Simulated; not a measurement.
H2BN, SMILES `B[N]` (charge 0, multiplicity 3).

Cartesian coordinates (Å):
```xyz
4

B     -0.0665     0.0043     0.2472
N      1.3595    -0.0876     0.0164
H     -0.7233    -0.9947     0.2791
H     -0.5697     1.0780     0.4031
```
Charge 0, spin multiplicity 3.

Question: A triplet with two electrons in two active orbitals is a single configuration, so CASSCF here equals ROHF. Give the CASSCF energy and the corrected energy for frozen-core SC-NEVPT2@CASSCF(2e,2o)/cc-pVTZ // B3LYP-D3(BJ)/def2-TZVP.

Answer: 
```yaml
CASSCF energy: -80.2451 Ha
corrected_energy: -80.4782 Ha
```
